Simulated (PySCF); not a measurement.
Job file and geometry (Å, from GFN2-xTB) of an NMR shielding run on `[CH2](CC)[Ge]([NH2])([NH2])[AsH2]`, C$_{3}$H$_{13}$AsGeN$_{2}$, GIAO PBE0/pcSseg-1 NMR shielding, non-relativistic, gas phase (PySCF 2.14.0, density-fitted response routines); density fitting, a coarse starting grid and PySCF grid level 2 are the driver's defaults:

```
$ OMP_NUM_THREADS=1 python probes_run.py task.json out

{"job": {"kind": "nmr", "xc": "PBE0", "basis": "pcSseg-1"}, "charge": 0, "multiplicity": 1}
C      2.944325     0.860945    -0.207276
C      1.420958     0.856666    -0.230180
C      0.842375    -0.509397     0.100577
Ge    -1.178267    -0.506390    -0.017160
N     -1.755409    -0.999034     1.662922
N     -1.908622    -1.867573    -1.021098
As    -2.033515     1.587571    -0.923341
H      3.309124     0.569015     0.775516
H      3.338094     0.158760    -0.939759
H      3.331502     1.851172    -0.438251
H      1.074582     1.167485    -1.224281
H      1.047465     1.593129     0.489360
H      1.133342    -0.810710     1.106125
H      1.242744    -1.254363    -0.588951
H     -2.748854    -1.179104     1.719601
H     -1.517300    -0.353473     2.403805
H     -1.751670    -2.789552    -0.638627
H     -1.629364    -1.884959    -1.992600
H     -1.759353     2.274476     0.389561
H     -3.407308     1.246014    -0.428980
```

**Question.** What does the program print?

**Answer.** 
```
coarse grid: 72664 points
cycle   1  E = -4543.1327416919  dE = -1.107e+00  |g| = 1.242e+00  |ddm| = 4.047e+00
cycle   2  E = -4543.0259764758  dE =  1.068e-01  |g| = 1.332e+00  |ddm| = 1.514e+00
cycle   3  E = -4543.2704330069  dE = -2.445e-01  |g| = 2.110e-01  |ddm| = 1.099e+00
cycle   4  E = -4543.2790279099  dE = -8.595e-03  |g| = 6.520e-02  |ddm| = 2.323e-01
cycle   5  E = -4543.2798317634  dE = -8.039e-04  |g| = 1.639e-02  |ddm| = 6.548e-02
cycle   6  E = -4543.2798867955  dE = -5.503e-05  |g| = 2.448e-03  |ddm| = 1.704e-02
cycle   7  E = -4543.2798879391  dE = -1.144e-06  |g| = 8.964e-04  |ddm| = 2.732e-03
final grid: 151560 points
cycle   8  E = -4543.2799087118  dE = -6.623e-09  |g| = 1.173e-03  |ddm| = 3.014e-03
cycle   9  E = -4543.2799084090  dE =  3.029e-07  |g| = 1.676e-03  |ddm| = 2.250e-03
cycle  10  E = -4543.2799090107  dE = -6.017e-07  |g| = 1.298e-04  |ddm| = 1.343e-03
cycle  11  E = -4543.2799090143  dE = -3.671e-09  |g| = 1.965e-05  |ddm| = 1.190e-04
cycle  12  E = -4543.2799090144  dE = -8.640e-11  |g| = 5.524e-06  |ddm| = 2.882e-05
converged SCF energy = -4543.2799090144

GIAO shielding tensors (ppm)
atom      isotropic    diamagn.    paramagn.     s11        s22        s33       span
  0 C      166.228     244.884     -78.657    152.109    158.144    188.431     36.322
  1 C      161.994     249.221     -87.226    152.494    160.304    173.186     20.691
  2 C      152.702     255.453    -102.751    132.616    146.612    178.879     46.262
  3 Ge    1225.503    2755.694   -1530.192   1157.802   1198.960   1319.746    161.943
  4 N      229.985     319.428     -89.443    200.217    237.831    251.906     51.689
  5 N      242.794     321.251     -78.457    207.972    252.942    267.468     59.496
  6 As    1905.581    2878.598    -973.018   1777.991   1963.439   1975.312    197.320
  7 H       30.780      29.008       1.772     26.490     28.933     36.917     10.427
  8 H       30.795      28.976       1.819     26.523     28.948     36.914     10.391
  9 H       30.368      27.612       2.757     25.251     27.669     38.185     12.935
 10 H       30.214      33.152      -2.937     23.630     32.614     34.400     10.770
 11 H       30.509      33.722      -3.212     24.305     33.102     34.121      9.816
 12 H       30.529      34.601      -4.072     25.807     30.740     35.039      9.233
 13 H       30.751      34.413      -3.661     25.859     30.889     35.506      9.648
 14 H       31.284      30.785       0.499     23.927     27.177     42.748     18.821
 15 H       31.557      33.417      -1.861     24.302     28.089     42.279     17.977
 16 H       31.385      32.168      -0.783     23.544     26.667     43.946     20.402
 17 H       31.666      32.903      -1.237     23.672     28.085     43.242     19.570
 18 H       29.993      30.842      -0.849     22.875     25.840     41.263     18.388
 19 H       29.980      29.692       0.288     22.671     25.081     42.187     19.516
```

Relativistic effects, spin–orbit coupling among them, are left out; they matter for As, Ge and for the light atoms bonded to it.

Size and cost of the density-fitted run: 232 basis functions, 100 s wall time on 1 thread of an Arm Neoverse N1, shared host; peak memory 1 GiB.
